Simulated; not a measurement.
Sg2+, configuration [Hg] 5f14 6p5.5 6d3 7s1 7d0.5 (fractional occupations, a model configuration).

Calculated with a radial shooting solver on a logarithmic mesh with Libxc functionals: scalar-relativistic Kohn-Sham, exchange-only B88, spin-unpolarised, spherical densities, point nucleus.

Energy parts (eV):
total: -1102825.12
kinetic: 1412559.92
electron-nucleus: -2895772.12
Hartree: 396989.47
exchange: -16602.39

Orbitals (lengths in bohr, moments of r in powers of bohr; r(max) is where P^2 peaks; r(90%) holds 90 % of the orbital's charge):
orbital  occ.  eigenvalue (eV)    r(max)  r(90%)       <r^4>      <r^2>
1s          2        -166569.6  0.006025  0.0204   8.656e-08  0.0001685
2s          2        -33036.34   0.03796  0.0716  0.00001096   0.002473
2p          6        -25622.42   0.03432  0.0734  0.00001216   0.002455
3s          2        -8721.049    0.1090   0.174   0.0003880    0.01599
3p          6        -6728.742    0.1161   0.189   0.0005380    0.01854
3d         10        -5400.720   0.09577   0.179   0.0004271    0.01569
4s          2        -2421.314    0.2417   0.361    0.007363    0.07190
4p          6        -1776.455    0.2667   0.403     0.01139    0.08875
4d         10        -1270.426    0.2692   0.425     0.01388    0.09571
4f         14        -779.0399    0.2283   0.421     0.01323    0.08821
5s          2        -603.7039    0.4862   0.710      0.1126     0.2846
5p          6        -393.3416    0.5516   0.821      0.2006     0.3767
5d         10        -214.5856    0.6104   0.957      0.3656     0.4963
5f         14         -50.9823    0.7032    1.33       1.395     0.8726
6s          2        -112.5394    0.9940    1.52       2.351      1.287
6p        5.5         -61.0460     1.213    1.94       6.225      2.057
6d          3         -22.1251     1.656    3.00       34.76      4.603
7s          1         -23.2559     2.337    3.71       82.33      7.549
7d        0.5          -7.2852     5.070    7.97        1722      34.55

The highest occupied level is 7d at -7.285 eV. Summed over all electrons, <r^2> = 75.72 bohr^2, which gives a Langevin (diamagnetic) susceptibility term of -60 x 10^-6 cm^3/mol. The density falls to 0.001 e/bohr^3 at r = 4.28 bohr.

Timing: the run behind this took 0.2 s of wall time on one thread (processor not recorded).
